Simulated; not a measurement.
Species: the platinum ion Pt3+. Configuration: [Xe] 4f14 5d7.

Method: scalar-relativistic Kohn-Sham, XLYP, spin-polarised, spherical densities, point nucleus; open shells are filled with parallel spins first (spin-orbit coupling, left out, can overturn this in heavy ions); computed with a radial shooting solver on a logarithmic mesh with Libxc functionals.

Energy parts (hartree):
| part | energy |
|---|---|
| total | -18413.3389 |
| kinetic | 20542.7907 |
| electron-nucleus | -45664.2799 |
| Hartree | 7063.2601 |
| exchange-correlation | -355.1098 |

Orbitals (lengths in bohr, moments of r in powers of bohr; <r^-3> diverges for s and p1/2; r(max) is where P^2 peaks):
| orbital | occ. | eigenvalue (hartree) | <1/r> | r(max) | <r^-3> | <r^4> |
|---|---|---|---|---|---|---|
| 1s up | 1 | -2884.359 | 94.03 | 0.01061 | - | 4.512e-07 |
| 1s down | 1 | -2884.359 | 94.03 | 0.01061 | - | 4.512e-07 |
| 2s up | 1 | -507.7816 | 22.03 | 0.06120 | - | 0.00006649 |
| 2s down | 1 | -507.7734 | 22.03 | 0.06120 | - | 0.00006649 |
| 2p up | 3 | -440.1822 | 19.67 | 0.05058 | 24250 | 0.00005363 |
| 2p down | 3 | -440.1755 | 19.67 | 0.05058 | 24250 | 0.00005363 |
| 3s up | 1 | -120.2637 | 8.165 | 0.1726 | - | 0.002412 |
| 3s down | 1 | -120.2607 | 8.165 | 0.1726 | - | 0.002412 |
| 3p up | 3 | -100.5838 | 7.465 | 0.1717 | 5520 | 0.002641 |
| 3p down | 3 | -100.5804 | 7.465 | 0.1717 | 5520 | 0.002640 |
| 3d up | 5 | -79.26217 | 7.032 | 0.1398 | 690.4 | 0.002031 |
| 3d down | 5 | -79.25624 | 7.032 | 0.1398 | 690.4 | 0.002031 |
| 4s up | 1 | -26.85958 | 3.494 | 0.3897 | - | 0.05459 |
| 4s down | 1 | -26.85138 | 3.493 | 0.3897 | - | 0.05459 |
| 4p up | 3 | -20.40684 | 3.158 | 0.4099 | 1319 | 0.07303 |
| 4p down | 3 | -20.39921 | 3.157 | 0.4100 | 1319 | 0.07298 |
| 4d up | 5 | -12.57755 | 2.826 | 0.4180 | 143.6 | 0.1024 |
| 4d down | 5 | -12.56874 | 2.826 | 0.4181 | 143.7 | 0.1021 |
| 4f up | 7 | -3.87927 | 2.389 | 0.3849 | 27.13 | 0.2213 |
| 4f down | 7 | -3.86621 | 2.393 | 0.3848 | 27.20 | 0.2168 |
| 5s up | 1 | -5.05811 | 1.421 | 0.8688 | - | 1.485 |
| 5s down | 1 | -5.00125 | 1.427 | 0.8663 | - | 1.466 |
| 5p up | 3 | -3.36418 | 1.209 | 0.9764 | 219.4 | 2.733 |
| 5p down | 3 | -3.29436 | 1.215 | 0.9727 | 222.4 | 2.714 |
| 5d up | 5 | -1.45374 | 0.8718 | 1.228 | 14.16 | 10.94 |
| 5d down | 2 | -1.37836 | 0.8668 | 1.225 | 14.06 | 11.72 |
| 6s up | 0 | -1.21561 | 0.5479 | 2.101 | - | 52.95 |
| 6s down | 0 | -1.17428 | 0.5347 | 2.131 | - | 57.24 |
| 6p up | 0 | -0.87458 | 0.4443 | 2.565 | 29.49 | 116.4 |
| 6p down | 0 | -0.85041 | 0.4327 | 2.620 | 27.24 | 125.3 |

The highest occupied level is 5d down at -37.507 eV. Spin moment in Bohr magnetons: 3. The density falls to 0.001 e/bohr^3 at r = 3.34 bohr. Summed over all electrons, <r^2> = 37.61 bohr^2, which gives a Langevin (diamagnetic) susceptibility term of -29.8 x 10^-6 cm^3/mol. For comparison, the ionisation energy in NIST's Atomic Spectra Database is 43 eV (theoretical). In exact Kohn-Sham theory the highest level is minus the ionisation energy, but local and semilocal functionals leave it too shallow, through self-interaction and a potential that decays too fast; potentials with the right tail come closer.

Cost: the run behind this took 0.37 s of wall time on one thread (processor not recorded).
